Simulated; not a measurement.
Relaxation of C2H8AlF (12 atoms, charge 0, multiplicity 1), to a largest force component of 0.03 eV/Å in at most 50 steps.

Computed with RKS B3LYP-D4/6-31G*.

```xyz
12
Properties=species:S:1:pos:R:3
Al 0.030 0.708 -0.453
F -0.064 0.114 2.363
C 1.745 0.009 -1.092
H 1.738 -1.083 -1.200
H 1.980 0.422 -2.085
H 2.577 0.280 -0.432
C -1.707 0.029 -1.048
H -1.897 -0.974 -0.639
H -2.538 0.672 -0.734
H -1.754 -0.068 -2.141
H 0.056 1.955 0.513
H -0.020 1.018 2.118
```

Where does it end, and by what steps?

The forces met the threshold. The force dipped under the threshold on the way, but the program's further checks kept it going. After 35 steps the energy has fallen by 1.962 eV; H11 moved furthest, 1.51 Å. Parted: Al1–H11 (1.58 → 3.63 Å), F2–H12 (0.94 → 2.40 Å). Joined: Al1–F2 (2.88 → 1.67 Å), H11–H12 (1.86 → 0.74 Å).

| step | energy less start (eV) | largest force component (eV/Å) | accepted |
| --- | --- | --- | --- |
| 0 | 0.0000 | 0.510 | yes |
| 2 | -0.2132 | 1.099 | yes |
| 4 | -0.3154 | 0.189 | yes |
| 6 | -0.3233 | 0.075 | yes |
| 8 | -0.3287 | 0.126 | yes |
| 10 | -0.3325 | 0.409 | yes |
| 12 | -0.5796 | 2.069 | yes |
| 14 | -1.6092 | 3.184 | yes |
| 16 | -1.8291 | 1.377 | yes |
| 18 | -1.9195 | 0.512 | yes |
| 20 | -1.9479 | 0.322 | yes |
| 22 | -1.9549 | 0.036 | yes |
| 24 | -1.9557 | 0.095 | yes |
| 26 | -1.9571 | 0.122 | yes |
| 28 | -1.9585 | 0.149 | yes |
| 30 | -1.9599 | 0.023 | yes |
| 32 | -1.9606 | 0.078 | yes |
| 34 | -1.9613 | 0.023 | yes |
| 35 | -1.9615 | 0.017 | yes |

```xyz
12
Properties=species:S:1:pos:R:3
Al 0.000 -0.176 -0.191
F -0.008 -0.158 1.482
C 1.758 -0.269 -1.043
H 2.260 -1.215 -0.800
H 1.702 -0.195 -2.135
H 2.415 0.533 -0.684
C -1.742 -0.148 -1.079
H -2.122 -1.172 -1.209
H -2.492 0.398 -0.496
H -1.690 0.302 -2.078
H 0.039 2.959 1.640
H 0.026 2.225 1.763
```

Run time: 2 min on 1 thread of Arm Neoverse V2, with other jobs on the host, peak memory 0.16 GiB.
